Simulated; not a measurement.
Input file:

```yaml
crystal:
  periodic: [false, false, false]
  atoms:
    - { symbol: B, position_ang: [-0.028327, -0.231836, -0.152267] }
    - { symbol: H, position_ang: [-0.046354, -0.698517, 0.953837] }
    - { symbol: "N", position_ang: [1.227446, 0.031878, -0.734726] }
    - { symbol: H, position_ang: [2.085731, -0.236446, -0.282438] }
    - { symbol: H, position_ang: [1.362222, 0.450387, -1.644148] }
    - { symbol: "N", position_ang: [-1.263202, -0.04499, -0.802235] }
    - { symbol: H, position_ang: [-2.145592, -0.160777, -0.331835] }
    - { symbol: H, position_ang: [-1.347355, 0.305121, -1.744039] }
    - { symbol: Cl, position_ang: [-0.212356, 2.401781, 1.431176] }
    - { symbol: H, position_ang: [-0.018012, 1.084398, 1.476374] }
basis:
  gaussian: { orbitals: "6-31G*" }
hamiltonian:
  xc: pbe0
  dispersion: d4
relax:
  f_tol: 0.03
  max_steps: 50
```

Launched with:

```bash
$ dft run input.yaml --threads 1 --pin off --max-ram 2048MiB --backend cpu --events-out ev --progress --plain --runs-dir out
```

Hardware: 1 thread of Arm Neoverse V1 (shared host).

Question: Roughly how long does this run take, and how much memory?

Answer: 63 s, with a peak of 0.17 GiB, for 18 ionic steps.
